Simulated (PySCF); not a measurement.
C₃H₁₁GaS, singlet, at a GFN2-xTB geometry (such geometries of metal compounds can be far from the true shape), with bond 12-10 at 1.8 times its length; CASSCF(4,4)/STO-3G in PySCF.

The PySCF input:
```python
from pyscf import gto, scf, mcscf
import numpy

mol = gto.Mole()
mol.atom = '''
    Ga    0.446929    0.346782    0.038293
    C     1.630492   -0.551189   -1.354089
    H     1.865325   -1.588790   -1.095159
    H     2.584697   -0.026603   -1.460144
    H     1.157987   -0.553627   -2.341254
    C     0.693889   -0.159281    2.010650
    H     0.941323   -1.216537    2.158829
    H    -0.177794    0.069920    2.634229
    H     1.528238    0.412585    2.427051
    C    -0.545832    2.071003   -0.402894
    H    -1.310401    2.318184    0.341073
    H    -1.430726    1.970514   -2.160494
    H     0.142252    2.920500   -0.443857
    S    -1.683037   -1.274077   -0.297727
    H    -1.062338   -2.184740    0.446099
    H    -2.229345   -0.694274    0.767030
'''
mol.basis = 'sto-3g'
mol.charge = 0
mol.spin = 0
mol.verbose = 4
mol.build()

mf = scf.RHF(mol)
mf.kernel()
mc = mcscf.CASSCF(mf, 4, 4)
mc.fix_spin_(ss=0.0)
mc.kernel()
occ = numpy.linalg.eigvalsh(mc.fcisolver.make_rdm1(mc.ci, mc.ncas, mc.nelecas))[::-1]
ss = mc.fcisolver.spin_square(mc.ci, mc.ncas, mc.nelecas)[0]
print('natural occupations', occ.round(4), ' <S^2>', round(ss, 4))
```

Predict the main parts of the log of this PySCF run.


```
PySCF version 2.14.0

[INPUT] verbose = 4
[INPUT] num. atoms = 16
[INPUT] num. electrons = 76
[INPUT] charge = 0
[INPUT] spin (= nelec alpha-beta = 2S) = 0
[INPUT] symmetry False subgroup None
[INPUT] Mole.unit = angstrom
[INPUT] Symbol           X                Y                Z      unit          X                Y                Z       unit  Magmom
[...]
nuclear repulsion = 451.830241145455
number of shells = 33
number of NR pGTOs = 159
number of NR cGTOs = 53
basis = sto-3g
ecp = {}

******** <class 'pyscf.scf.hf.RHF'> ********
method = RHF
initial guess = minao
damping factor = 0
level_shift factor = 0
DIIS = <class 'pyscf.scf.diis.CDIIS'>
diis_start_cycle = 1
diis_space = 8
diis_damp = 0
SCF conv_tol = 1e-09
SCF conv_tol_grad = None
SCF max_cycles = 50
direct_scf = True
direct_scf_tol = 1e-13
Set gradient conv threshold to 3.16228e-05
Initial guess from minao.
init E= -2409.52450486503
[...]
cycle= 1 E= -2412.23911155879  delta_E= -2.71  |g|= 0.633  |ddm|= 4.33
[...]
cycle= 2 E= -2412.43774344258  delta_E= -0.199  |g|= 0.199  |ddm|= 1.65
[...]
cycle= 3 E= -2412.4587219069  delta_E= -0.021  |g|= 0.0587  |ddm|= 0.444
[...]
cycle= 4 E= -2412.46136732035  delta_E= -0.00265  |g|= 0.0229  |ddm|= 0.152
[...]
cycle= 5 E= -2412.46188806498  delta_E= -0.000521  |g|= 0.00973  |ddm|= 0.0685
[...]
cycle= 6 E= -2412.46205598405  delta_E= -0.000168  |g|= 0.00545  |ddm|= 0.0436
[...]
cycle= 7 E= -2412.46212686402  delta_E= -7.09e-05  |g|= 0.0034  |ddm|= 0.0321
[...]
cycle= 8 E= -2412.46216348367  delta_E= -3.66e-05  |g|= 0.00188  |ddm|= 0.0274
[...]
cycle= 9 E= -2412.46217841562  delta_E= -1.49e-05  |g|= 0.000784  |ddm|= 0.0234
[...]
cycle= 10 E= -2412.46218049006  delta_E= -2.07e-06  |g|= 0.000263  |ddm|= 0.00898
[...]
cycle= 11 E= -2412.46218068869  delta_E= -1.99e-07  |g|= 0.00012  |ddm|= 0.00273
[...]
cycle= 12 E= -2412.46218071866  delta_E= -3e-08  |g|= 8.69e-05  |ddm|= 0.000595
[...]
cycle= 13 E= -2412.46218074942  delta_E= -3.08e-08  |g|= 4.74e-05  |ddm|= 0.000882
[...]
cycle= 14 E= -2412.46218076041  delta_E= -1.1e-08  |g|= 1.88e-05  |ddm|= 0.00069
[...]
cycle= 15 E= -2412.46218076145  delta_E= -1.04e-09  |g|= 9.51e-06  |ddm|= 0.000186
[...]
cycle= 16 E= -2412.46218076162  delta_E= -1.72e-10  |g|= 3e-06  |ddm|= 8.92e-05
[...]
Extra cycle  E= -2412.46218076163  delta_E= -5e-12  |g|= 1.77e-06  |ddm|= 9.26e-06
converged SCF energy = -2412.46218076163

******** <class 'pyscf.mcscf.mc1step.CASSCF'> ********
CAS (2e+2e, 4o), ncore = 36, nvir = 13
[...]
CASCI E = -2412.46494873068  S^2 = 0.0000000
[...]
macro iter  40 (  7 JK    2 micro), CASSCF E = -2412.56512755645  dE = -3.60228968e-04  S^2 = 0.0000000
               |grad[o]|=0.00305  |grad[c]|=0.000442  |ddm|=0.00648  |maxRot[o]|=0.0498
macro iter  41 ( 15 JK    4 micro), CASSCF E = -2412.56426705749  dE =  8.60498964e-04  S^2 = 0.0000000
               |grad[o]|=0.00229  |grad[c]|=0.00596  |ddm|=0.0151  |maxRot[o]|=0.0925
macro iter  42 ( 21 JK    4 micro), CASSCF E = -2412.56475303903  dE = -4.85981543e-04  S^2 = 0.0000000
               |grad[o]|=0.00536  |grad[c]|=0.00154  |ddm|=0.00313  |maxRot[o]|=0.0405
macro iter  43 ( 21 JK    4 micro), CASSCF E = -2412.56475646171  dE = -3.42267731e-06  S^2 = 0.0000000
               |grad[o]|=0.00305  |grad[c]|=0.00293  |ddm|=0.006  |maxRot[o]|=0.00082
macro iter  44 (  7 JK    2 micro), CASSCF E = -2412.56511627889  dE = -3.59817181e-04  S^2 = 0.0000000
               |grad[o]|=0.00307  |grad[c]|=0.000454  |ddm|=0.00635  |maxRot[o]|=0.0496
macro iter  45 ( 14 JK    4 micro), CASSCF E = -2412.56446752037  dE =  6.48758526e-04  S^2 = 0.0000000
               |grad[o]|=0.00234  |grad[c]|=0.00442  |ddm|=0.0126  |maxRot[o]|=0.0756
macro iter  46 ( 12 JK    3 micro), CASSCF E = -2412.56486500379  dE = -3.97483427e-04  S^2 = 0.0000000
               |grad[o]|=0.00461  |grad[c]|=0.000313  |ddm|=0.00519  |maxRot[o]|=0.0379
macro iter  47 ( 21 JK    4 micro), CASSCF E = -2412.56486769260  dE = -2.68881104e-06  S^2 = 0.0000000
               |grad[o]|=0.00267  |grad[c]|=0.00284  |ddm|=0.00563  |maxRot[o]|=0.000766
macro iter  48 (  7 JK    2 micro), CASSCF E = -2412.56516903284  dE = -3.01340239e-04  S^2 = 0.0000000
               |grad[o]|=0.00269  |grad[c]|=0.000427  |ddm|=0.0059  |maxRot[o]|=0.0496
macro iter  49 ( 15 JK    4 micro), CASSCF E = -2412.56440397784  dE =  7.65054999e-04  S^2 = 0.0000000
               |grad[o]|=0.00208  |grad[c]|=0.00602  |ddm|=0.0146  |maxRot[o]|=0.0923
macro iter  50 ( 21 JK    4 micro), CASSCF E = -2412.56484356272  dE = -4.39584874e-04  S^2 = 0.0000000
               |grad[o]|=0.00508  |grad[c]|=0.00147  |ddm|=0.00289  |maxRot[o]|=0.0404
1-step CASSCF not converged,  50 macro (893 JK 183 micro) steps
CASSCF canonicalization
Density matrix diagonal elements [1.96411142 1.72927041 0.22811472 0.07850345]
CASSCF energy = -2412.56484356272
CASCI E = -2412.56484356272  E(CI) = -3.74070253871969  S^2 = 0.0000000
natural occupations [1.9708 1.7264 0.2738 0.0289]  <S^2> 0.0
```

The run did not converge; its last values are not results.
